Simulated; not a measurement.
Reaction (ligand exchange at the Sn–Se bond): `C[Se][SnH2][Cl]` + `FCS` → `FC[S][SnH2][Cl]` + `C[SeH]`

Calculated with an electronic-structure code (gas phase, PBE0-D4/def2-TZVP geometries, no zero-point term in ΔE). CBS: MP2 limit from def2 TZ/QZ plus the TZ coupled-cluster correction, frozen cores. DFT in def2-TZVPP. B3LYP here is the variant with VWN-RPA as its local correlation; programs differ in this. Elements past krypton have def2 core potentials. For Se, Sn outer-core shells are correlated without core-valence functions, which leaves a few kJ/mol of doubt a bond. Scalar relativity is left out up to krypton. One conformer a species, not always the lowest.

`C[Se][SnH2][Cl]`:

Z-matrix (Å, degrees):
```
C
Se 1 1.960
H 1 1.089 2 105.9
H 1 1.088 2 110.0 3 -118.4
H 1 1.088 2 110.7 3 118.6
Sn 2 2.501 1 96.2 3 177.0
Cl 6 2.342 2 107.3 1 -58.5
H 6 1.704 2 112.1 1 54.7
H 6 1.700 2 110.5 1 -175.5
```

`FCS`:

Z-matrix (Å, degrees):
```
C
S 1 1.789
F 1 1.375 2 113.1
H 1 1.090 2 110.8 3 121.5
H 1 1.092 2 106.3 3 -118.9
H 2 1.342 1 96.6 3 -76.4
```

`FC[S][SnH2][Cl]`:

Z-matrix (Å, degrees):
```
C
S 1 1.803
F 1 1.374 2 112.5
H 1 1.091 2 110.8 3 -121.3
H 1 1.092 2 106.1 3 118.7
Sn 2 2.392 1 98.9 3 67.8
Cl 6 2.335 2 105.4 1 51.4
H 6 1.698 2 113.3 1 -63.3
H 6 1.699 2 108.1 1 167.0
```

`C[SeH]`:

```xyz
6

C     0.294   -0.456    0.065
Se   -1.307    0.569   -0.367
H     1.106   -0.199   -0.611
H     0.026   -1.502   -0.075
H     0.584   -0.293    1.100
H    -0.703    1.882   -0.111
```

```json
{"level": "PBE-D4", "ΔE (kJ/mol)": "19.0", "difference from CCSD(T)/CBS": "-2.0"}
{"level": "r2SCAN-D4", "ΔE (kJ/mol)": "18.6", "difference from CCSD(T)/CBS": "-2.4"}
{"level": "PBE0-D4", "ΔE (kJ/mol)": "19.9", "difference from CCSD(T)/CBS": "-1.1"}
{"level": "B3LYP-D4", "ΔE (kJ/mol)": "19.5", "difference from CCSD(T)/CBS": "-1.5"}
{"level": "ωB97X-V", "ΔE (kJ/mol)": "17.4", "difference from CCSD(T)/CBS": "-3.6"}
{"level": "ωB97M-V", "ΔE (kJ/mol)": "17.9", "difference from CCSD(T)/CBS": "-3.1"}
{"level": "B2PLYP", "ΔE (kJ/mol)": "19.6", "difference from CCSD(T)/CBS": "-1.4"}
{"level": "PBE", "ΔE (kJ/mol)": "19.6", "difference from CCSD(T)/CBS": "-1.4"}
{"level": "r2SCAN", "ΔE (kJ/mol)": "18.8", "difference from CCSD(T)/CBS": "-2.2"}
{"level": "PBE0", "ΔE (kJ/mol)": "20.3", "difference from CCSD(T)/CBS": "-0.7"}
{"level": "B3LYP", "ΔE (kJ/mol)": "20.3", "difference from CCSD(T)/CBS": "-0.7"}
{"level": "HF/def2-TZVPP", "ΔE (kJ/mol)": "21.5", "difference from CCSD(T)/CBS": "0.5"}
{"level": "MP2/def2-TZVPP", "ΔE (kJ/mol)": "19.0", "difference from CCSD(T)/CBS": "-2.0"}
{"level": "SCS-MP2/def2-TZVPP", "ΔE (kJ/mol)": "18.5", "difference from CCSD(T)/CBS": "-2.5"}
{"level": "CCSD/def2-TZVPP", "ΔE (kJ/mol)": "18.1", "difference from CCSD(T)/CBS": "-2.9"}
{"level": "CCSD(T)/def2-TZVPP", "ΔE (kJ/mol)": "17.3", "difference from CCSD(T)/CBS": "-3.7"}
{"level": "HF/def2-QZVPP", "ΔE (kJ/mol)": "21.7", "difference from CCSD(T)/CBS": "0.7"}
{"level": "MP2/def2-QZVPP", "ΔE (kJ/mol)": "21.2", "difference from CCSD(T)/CBS": "0.2"}
{"level": "SCS-MP2/def2-QZVPP", "ΔE (kJ/mol)": "20.3", "difference from CCSD(T)/CBS": "-0.7"}
{"level": "HF/CBS(def2)", "ΔE (kJ/mol)": "21.8", "difference from CCSD(T)/CBS": "0.8"}
{"level": "MP2/CBS(def2)", "ΔE (kJ/mol)": "22.8", "difference from CCSD(T)/CBS": "1.8"}
{"level": "CCSD/CBS(def2)", "ΔE (kJ/mol)": "21.8", "difference from CCSD(T)/CBS": "0.8"}
{"level": "CCSD(T)/CBS", "ΔE (kJ/mol)": "21.0", "difference from CCSD(T)/CBS": "0"}
```

Largest T1 diagnostic among the species: 0.012.

CCSD(T)/CBS has its own doubt, a few kJ/mol and more with outer-core shells, so smaller differences from it don't rank the levels.

Wall-clock times of runs on species here (6 to 9 atoms): PBE-D4/def2-TZVPP single point (4 runs), 1.4 to 4.9 s each; B3LYP-D4/def2-TZVPP single point (4 runs), 1.9 to 11 s each; B97M-V/def2-TZVPP single point (3 runs), 4.9 to 12 s each; wB97M-V/def2-TZVPP single point (4 runs), 5.5 to 23 s each; PBE0-D4/def2-TZVP relaxation (4 runs), 9.5 to 91 s each; CCSD(T)/def2-TZVPP single point (4 runs), 14 s to 8 min each. They ran on 2 to 4 threads of various Arm Neoverse processors (where recorded). Some hosts were shared, so the times are rough. The program was a development build.
